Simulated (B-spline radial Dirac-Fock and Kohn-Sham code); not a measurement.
**Fr: non-radiative channels of the 3d3/2 vacancy**

System: neutral francium in the configuration [Rn] 7s1.

Input file task.json (cfg lists n, l and occupation; rrms is the nuclear radius in fm):

```json
{"items": [{
  "Z": 87,
  "q": 0,
  "cfg": [[1, 0, 2], [2, 0, 2], [2, 1, 6], [3, 0, 2], [3, 1, 6], [3, 2, 10], [4, 0, 2], [4, 1, 6], [4, 2, 10], [4, 3, 14], [5, 0, 2], [5, 1, 6], [5, 2, 10], [6, 0, 2], [6, 1, 6], [7, 0, 1]],
  "A": 223,
  "rrms": 5.6951,
  "do": ["binding", "quiet", "decay"],
  "holes": ["K", "L1", "L2", "L3", "M1", "M2", "M3", "M4", "M5", "N1", "N2", "N3", "N4", "N5", "N6", "N7"]
}]}
```

Launch: `python xray_run.py task.json out`

These are calculated numbers from a B-spline atomic structure program; the model is one-electron (LDA, Dirac) transition rates at Dirac-Fock energies. Kinetic energies are configuration averages from the vacuum level; the two-hole energies are estimated from single-hole states.

```
transition  kinetic energy (eV)  width (meV)  share (%)
   M4-M5O4                49.28          160        5.2
   M4-M5O5                54.88         23.3        0.8
   M4-N1N4               1331.8         96.4        3.1
   M4-N2N4               1483.1         86.6        2.8
   M4-N3N4               1647.7          170        5.5
   M4-N1N6               1675.3         50.3        1.6
   M4-N2N6               1823.9         35.0        1.1
   M4-N4N4               1885.7          157        5.1
   M4-N4N5               1916.5          310       10.1
   M4-N3O4               2205.1         19.2        0.6
   M4-N4N6               2232.8          188        6.1
   M4-N4N7               2237.1          223        7.3
   M4-N5N6               2261.4          218        7.1
   M4-N4O1               2262.8         20.5        0.7
   M4-N4O2               2320.0         18.9        0.6
   M4-N4O3               2356.9         35.6        1.2
   M4-N4O4               2443.5         43.5        1.4
   M4-N4O5               2448.5         49.4        1.6
   M4-N5O4               2474.3         35.1        1.1
   M4-N6N6               2575.0          213        6.9
   M4-N6N7               2581.5          612       20.0
   M4-N6O4               2788.0         23.2        0.8
   M4-N6O5               2793.2         33.1        1.1
   M4-N7O4               2795.2         23.0        0.8
```

The listed channels hold 93 % of the non-radiative rate. Summed by principal shells, of 3.07 eV in all: MNN 80.8 %, MNO 11.8 %, MMO 6.0 %, MOO 0.6 %, MNP 0.5 %, MMP 0.3 %.
